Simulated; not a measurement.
Polarisability of the uranium ion U5+, [Rn] 5f1, at imaginary frequency. Calculated with a radial shooting solver on a logarithmic mesh with Libxc functionals: scalar-relativistic Kohn-Sham, exchange-only LDA, spin-unpolarised, spherical densities, finite nucleus; Fermi nuclear charge, rms radius 5.8571 fm. Response by self-consistent Sternheimer equations with the Hartree and adiabatic exchange-only LDA kernel, the relativistic mass of each level held fixed and spin-orbit coupling left out.

| w (hartree) | alpha1(iw) (bohr^3) |
|---|---|
| 0.00266 | 6.124 |
| 0.0143 | 6.123 |
| 0.0360 | 6.117 |
| 0.0697 | 6.100 |
| 0.118 | 6.057 |
| 0.186 | 5.966 |
| 0.280 | 5.790 |
| 0.413 | 5.479 |
| 0.605 | 4.960 |
| 0.892 | 4.163 |
| 1.35 | 3.106 |
| 2.12 | 1.984 |
| 3.59 | 1.052 |
| 6.94 | 0.4188 |
| 17.5 | 0.09954 |

Static values: alpha1 = 6.124 bohr^3 (0.9075 angstrom^3; uncoupled 10.78).

The calculation behind this took 1.2 s of wall time on one thread (processor not recorded).
